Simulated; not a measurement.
Problem. Species: Cn I. Configuration: [Rn] 5f14 6d10 7s2 (a chosen configuration; the ground configuration is not known). All-electron calculation, non-relativistic Kohn-Sham, BP86, spin-polarised, spherical densities, point nucleus; relativity is left out, which matters for an element this heavy. Program: a radial shooting solver on a logarithmic mesh with Libxc functionals. Some entries of the table are withheld. Estimate them.

orbital,occ.,eigenvalue (eV),<r^2> (bohr^2)
1s,2,-151148.7,0.0002428
2s,2,-27287.38,0.003674
2p,6,-26571.55,0.002684
3s,2,-7349.592,0.02150
3p,6,-6983.657,0.01942
3d,10,(1),0.01444
4s,2,-2070.280,0.09032
4p,6,-1889.728,0.08893
4d,10,-1549.997,0.08434
4f,14,(2),0.07167
5s,2,-503.4591,0.3423
5p,6,-424.3347,0.3597
5d,10,-280.3719,0.4035
5f,14,-96.0347,0.5346
6s,2,-78.7755,1.507
6p,6,-52.6918,1.788
6d,10,-12.4303,3.218
7s,2,-5.0407,12.99

Solution. 
(1) 3d eigenvalue (eV): -6298.882
(2) 4f eigenvalue (eV): -1071.116

Run time: the calculation behind this needed 0.27 s of wall time on one thread (processor not recorded).
